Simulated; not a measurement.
The mendelevium anion Md- inside a hard spherical wall (all orbitals vanish at R), configuration held at [Rn] 5f14 7s2 and not refilled when levels cross. Method: scalar-relativistic Kohn-Sham, PBE, spin-polarised, spherical densities, finite nucleus; Fermi nuclear charge, rms radius 5.89 fm (estimated from 0.836 A^(1/3) + 0.57 fm); computed with a radial shooting solver on a logarithmic mesh with Libxc functionals. Eigenvalues in eV for spin up, with the zero of energy where the potential of the charges vanishes at infinity; a dash marks a level that is unbound or too diffuse for the functional's potential to be trusted. A positive occupied level is held by the wall or, in an anion where self-interaction has pushed it up, behind a barrier. The pressure on the wall is -dE/dV.

R (bohr)  E (hartree)  kinetic (hartree)    e(6s)    e(6p)   e(7s)   e(5f)  e(7p, empty)  e(6d, empty)  pressure (GPa)
7         -35608.3290          43750.043  -49.521  -13.938   3.734   6.908         7.697         8.177            2.93
6         -35608.2367          43750.371  -48.048  -12.545   5.578   8.372        10.906        10.170            8.74
5         -35608.0168          43751.165  -45.666  -10.355   9.275  10.781        17.184        13.458            32.4
3.5       -35606.4792          43757.311  -36.524   -1.888  28.583  20.534        46.975        26.558             484
3         -35604.4598          43765.495  -28.774    6.027  48.810  29.296        75.092        38.447            1600

Run times: 5 timed runs behind this needed 0.31 to 0.39 s of wall time each (median 0.33 s), on one thread (processor not recorded).
